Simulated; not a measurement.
**Molecular dynamics of MgH16Cl2O8**

input.yaml

```yaml
accuracy: low
crystal:
  lattice:
    - [6.956189, 0.0, 0.0]
    - [0.0, 6.956189, 0.0]
    - [0.0, 0.0, 6.956189]
  atoms:
    - { symbol: O, position: [0.22803071, 0.07159487, 0.90017892] }
    - { symbol: H, position: [0.2006133, 0.10289253, 0.76611621] }
    - { symbol: H, position: [0.36448572, 0.10764492, 0.908149] }
    - { symbol: O, position: [0.64587533, 0.50590553, 0.229783] }
    - { symbol: H, position: [0.64669043, 0.60903535, 0.13623535] }
    - { symbol: H, position: [0.64004855, 0.37924142, 0.16056547] }
    - { symbol: O, position: [0.27215318, 0.7831752, 0.22219429] }
    - { symbol: H, position: [0.22451523, 0.64888679, 0.19763518] }
    - { symbol: H, position: [0.25646801, 0.849744, 0.09603029] }
    - { symbol: O, position: [0.85057879, 0.4670655, 0.59336274] }
    - { symbol: H, position: [0.87451236, 0.37330151, 0.69954285] }
    - { symbol: H, position: [0.93176326, 0.42134555, 0.48642571] }
    - { symbol: O, position: [0.87547868, 0.73070352, 0.91706348] }
    - { symbol: H, position: [0.85189866, 0.86992142, 0.93049697] }
    - { symbol: H, position: [0.92940525, 0.71367316, 0.78713084] }
    - { symbol: O, position: [0.07590462, 0.45566066, 0.15731807] }
    - { symbol: H, position: [-0.01527495, 0.52451328, 0.0744456] }
    - { symbol: H, position: [0.11358975, 0.33970301, 0.08715452] }
    - { symbol: O, position: [0.60094598, -0.15822763, 0.45736885] }
    - { symbol: H, position: [0.71829555, -0.07540672, 0.43368357] }
    - { symbol: H, position: [0.50351355, -0.1192398, 0.36155077] }
    - { symbol: O, position: [-0.05948678, 0.0329555, 0.37102944] }
    - { symbol: H, position: [-0.10391373, 0.08485886, 0.24637336] }
    - { symbol: H, position: [0.04553741, -0.06083631, 0.3325038] }
    - { symbol: Mg, position: [0.58483036, 0.55781853, 0.50040848] }
    - { symbol: Cl, position: [0.68628506, 0.14519767, 0.00316112] }
    - { symbol: Cl, position: [0.34992202, 0.32842208, 0.54471621] }
basis:
  ecutwfc: 420.0
kpoints:
  mp_grid: { grid: [1, 1, 1] }
hamiltonian:
  xc: pbe
  dispersion: d3bj
scf:
  occupations: { method: fermi_dirac, width: 0.02 }
  lower_state_search: "off"
md:
  timestep: 0.5
  n_steps: 280
  ensemble: nvt_langevin
  temperature: 500.0
  initial_velocities: maxwell_boltzmann
  seed: 161176
  friction: 0.02
```

Run as:

```bash
$ dft run input.yaml --threads 1 --pin off --max-ram 3072MiB --backend cpu --events-out ev --progress --plain --runs-dir out
```

It starts from a partly relaxed structure (largest force component 0.90 eV/Å).

Output, in part (step lines):

```
md step     0: t =     0.00 fs  T =   481.5 K  F+E_penalty+E_count = -8886.22771229 eV  E_kin = 1.680380 eV  (8 SCF iters)
md step     1: t =     0.50 fs  T =   466.8 K  F+E_penalty+E_count = -8886.19097683 eV  E_kin = 1.629267 eV  (7 SCF iters)
md step     2: t =     1.00 fs  T =   459.2 K  F+E_penalty+E_count = -8886.10738480 eV  E_kin = 1.602487 eV  (7 SCF iters)
md step     3: t =     1.50 fs  T =   438.4 K  F+E_penalty+E_count = -8885.99302184 eV  E_kin = 1.530110 eV  (7 SCF iters)
md step     4: t =     2.00 fs  T =   429.2 K  F+E_penalty+E_count = -8885.88880680 eV  E_kin = 1.498026 eV  (7 SCF iters)
md step     5: t =     2.50 fs  T =   432.8 K  F+E_penalty+E_count = -8885.83438662 eV  E_kin = 1.510515 eV  (6 SCF iters)
md step     6: t =     3.00 fs  T =   411.4 K  F+E_penalty+E_count = -8885.83332870 eV  E_kin = 1.435700 eV  (6 SCF iters)
md step     7: t =     3.50 fs  T =   410.0 K  F+E_penalty+E_count = -8885.85700307 eV  E_kin = 1.430973 eV  (6 SCF iters)
[... lines left out ...]
md step   280: t =   140.00 fs  T =   444.7 K  F+E_penalty+E_count = -8885.24678147 eV  E_kin = 1.552031 eV  (8 SCF iters)
```

The steps, from the saved trajectory:

```
time (fs)  T (K)  potential energy less start (eV)
      0.0    481                             0.000
      4.5    399                             0.364
      9.0    372                             0.479
     13.5    331                             0.665
     18.0    424                             0.678
     22.5    341                             0.796
     27.0    423                             0.729
     31.5    439                             0.839
     36.0    384                             0.931
     40.5    316                             1.024
     45.0    373                             1.042
     49.5    420                             1.097
     54.0    417                             1.192
     58.5    334                             1.314
     63.0    414                             1.377
     67.5    404                             1.474
     72.0    447                             1.421
     76.5    551                             1.133
     81.0    468                             1.420
     85.5    494                             1.231
     90.0    451                             1.294
     94.5    552                             0.867
     99.0    645                             0.631
    103.5    582                             0.788
    108.0    560                             0.627
    112.5    490                             1.039
    117.0    556                             0.861
    121.5    460                             1.237
    126.0    514                             1.001
    130.5    440                             1.069
    135.0    455                             0.976
    139.5    434                             1.047
```

The run went to its last step. A run of 0.14 ps of so small a system gives no equilibrium averages. Limits of this set-up: coarse k mesh, low accuracy level.

Mean squared displacements from the first frame to the last, about the centre of mass: O 0.14 Å², H 0.24 Å², Mg 0.06 Å², Cl 0.10 Å².

Last frame:

```xyz
27
Lattice="6.9562 0.0000 0.0000 0.0000 6.9562 0.0000 0.0000 0.0000 6.9562" Properties=species:S:1:pos:R:3
O 1.746 1.005 6.963
H 1.252 0.933 6.121
H 2.566 1.364 6.615
O 4.415 3.191 1.571
H 4.685 4.026 1.110
H 4.540 2.480 0.829
O 2.009 5.410 1.480
H 1.149 4.946 1.455
H 1.868 6.257 0.855
O 5.848 3.047 4.285
H 5.822 2.367 4.954
H 6.546 2.772 3.658
O 5.662 4.825 6.480
H 5.410 5.760 6.504
H 6.616 4.813 6.154
O 0.417 3.024 1.309
H -0.486 2.849 1.081
H 0.879 2.483 0.671
O 4.146 -1.281 3.218
H 4.879 -0.667 3.201
H 3.377 -0.903 2.825
O -0.354 0.299 2.748
H -0.591 0.514 1.811
H 0.563 -0.141 2.547
Mg 4.135 3.712 3.404
Cl 4.629 0.976 -0.152
Cl 2.552 2.273 4.176
```

Time of the run: 7.5 min on 1 thread of Arm Neoverse V2 (shared host), peak memory 0.4 GiB.
